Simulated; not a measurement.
Starting geometry of a relaxation: CrH2, multiplicity 5.

```xyz
3

Cr    -0.0236     0.0103    -0.2747
H      1.6377     0.0503     0.1052
H     -1.6140    -0.0605     0.1695
```
Charge 0, spin multiplicity 5.

Q: Does this structure survive relaxation with PBE0/def2-TZVP, unrestricted as run, and what comes out?

A: After 7 energy evaluations the energy has fallen by 10.3 kcal/mol and the intended bonds are there, in a shape that is bent, 111°. The end point (C2v): minimum.

Final geometry:
Bonds (Å): Cr1–H2 1.648, Cr1–H3 1.648; angles (°): H2–Cr1–H3 111.2.

No other multiplicity that converged ends lower. <S²> is 6.13 against 6.00 for a pure state. Bonds are judged by distance (1.2 times the sum of covalent radii, 1.32 for bridging hydrogen, 1.5 where pieces are held stiffly; atoms across a flat four-ring of two O, N, S or halogen bridges, and doubly bridged s-block atoms, are not joined).
